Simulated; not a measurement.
Reactions of C4H9N, SMILES `C=C(C)CN`.

Gas-phase electronic energies from the program, PBE0-D4/def2-TZVP geometries. CCSD(T)/CBS adds triple-zeta CCSD(T) − MP2 to the extrapolated MP2 energy (def2 sets, frozen cores). This one scheme is used for every species. Functionals use def2-TZVPP. For Ge, Mg outer-core shells are correlated without core-valence functions, which leaves a few kJ/mol of doubt a bond. Scalar relativity is left out up to krypton. Each species was taken in one conformer, which may not be the lowest.

| reaction | CCSD(T)/CBS(def2) (kJ/mol) |
| --- | --- |
| `C=C(C)CN` + `C#CN` → `C#CNCN` + propene | 23 |
| `C=C(C)CN` + `[SH][Mg][SH]` → `C[S][Mg][SH]` + `C=CCN` | 53 |
| `C=C(C)CN` + `[SH][GeH3]` → `NC[S][GeH3]` + propene | ? |
| `C=C(C)CN` + `[OH][Al]([F])[O][SiH3]` → `C[O][Al]([F])[O][SiH3]` + `C=CCN` | 83 |
| `C=C(C)CN` + `N=CS` → `C=C(C)SC=N` + CH₃NH₂ | 10 |
| `C=C(C)CN` + CH₃OH → `C=C(C)OC` + CH₃NH₂ | 11 |
| `C=C(C)CN` + H₂O → `C=C(C)CO` + NH₃ | 12 |
| `C=C(C)CN` + NH₃ → `C=C(N)CN` + CH₄ | ? |

Fill in the missing values. (Estimate.)

The calculation gave: `C=C(C)CN` + `[SH][GeH3]` → `NC[S][GeH3]` + propene: +15.6 kJ/mol; `C=C(C)CN` + NH₃ → `C=C(N)CN` + CH₄: -2.2 kJ/mol.

Largest T1 diagnostic: 0.014, for `N=CS`.

Wall-clock times of runs on species here: PBE0-D4/def2-TZVP vibrational analysis (14 runs), 0.8 s to 2.7 min each. They ran on 2 to 4 threads of various AMD EPYC, Arm Neoverse and Intel Xeon processors (where recorded). Some shared hosts; development build.
